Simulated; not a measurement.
Geometry optimisation, DFT PBE, scalar-relativistic, plane waves, PAW.

Input:

```yaml
accuracy: low
crystal:
  lattice:
    - [7.4, 0.0, 0.0]
    - [-3.7, 6.408588, 0.0]
    - [0.0, 0.0, 13.9]
  atoms:
    - { symbol: Sn, position: [0.0, 0.0, 0.176259] }
    - { symbol: S, position: [0.3333333, 0.1666667, 0.2805755] }
    - { symbol: S, position: [0.1666667, 0.3333333, 0.0719424] }
    - { symbol: Sn, position: [0.0, 0.5, 0.176259] }
    - { symbol: S, position: [0.3333333, 0.6666667, 0.2805755] }
    - { symbol: S, position: [0.1666667, 0.8333333, 0.0719424] }
    - { symbol: Sn, position: [0.5, 0.0, 0.176259] }
    - { symbol: S, position: [0.8333333, 0.1666667, 0.2805755] }
    - { symbol: S, position: [0.6666667, 0.3333333, 0.0719424] }
    - { symbol: Sn, position: [0.5, 0.5, 0.176259] }
    - { symbol: S, position: [0.8333333, 0.6666667, 0.2805755] }
    - { symbol: S, position: [0.6666667, 0.8333333, 0.0719424] }
    - { symbol: Sn, position: [0.3245602, 0.939259, 0.4158273] }
basis:
  ecutwfc: 420.0
kpoints:
  mp_grid: { grid: [2, 2, 1] }
hamiltonian:
  xc: pbe
scf:
  occupations: { method: fermi_dirac, width: 0.05 }
  lower_state_search: "off"
relax:
  f_tol: 0.08
  max_steps: 25
  adjacent_minimum: "off"
```

Launched with:

```bash
$ dft run input.yaml --threads 1 --pin off --max-ram 3072MiB --backend cpu --events-out ev --progress --plain --runs-dir out
```

Task: Where does it end, and by what steps?

Result: The forces met the threshold. The threshold is loose, so the end isn't yet a minimum. The force dipped under the threshold on the way, but the program's further checks kept it going. Limits of this set-up: coarse k mesh, slab without dipole correction, low accuracy level. After 14 steps the energy has fallen by 1.010 eV; Sn13 moved furthest, 0.96 Å. Joined: S11–Sn13.

```csv
step,energy less start (eV),largest force component (eV/Å),accepted
0,0.0000,1.459,yes
1,-0.4303,0.679,yes
2,-0.5769,0.256,yes
3,-0.6547,0.303,yes
4,-0.7457,0.496,yes
5,-0.8546,0.493,yes
6,-0.9591,0.168,yes
7,-1.0068,0.131,yes
8,-1.0073,0.130,yes
9,-1.0113,0.032,yes
10,-1.0113,0.032,yes
11,-1.0115,0.024,yes
12,-1.0118,0.012,yes
13,-1.0121,0.015,yes
14,-1.0102,0.061,yes
```

```xyz
13
Lattice="7.4000 0.0000 0.0000 -3.7000 6.4086 0.0000 0.0000 0.0000 13.9000" Properties=species:S:1:pos:R:3
Sn 0.048 0.059 2.464
S 1.856 1.059 4.056
S -0.002 2.127 0.941
Sn -1.787 3.243 2.466
S -0.002 4.330 4.077
S -1.832 5.392 1.010
Sn 3.778 0.059 2.443
S 5.642 1.119 3.962
S 3.831 2.181 0.910
Sn 1.926 3.260 2.232
S 3.797 4.378 4.048
S 1.961 5.467 0.921
Sn -1.788 5.390 5.649
```

Whether the end is a true minimum wasn't checked by a vibrational analysis.

The run took 85 s on 1 thread of Intel(R) Xeon(R) 6975P-C (Granite Rapids), with other jobs on the host, peak memory 0.85 GiB.
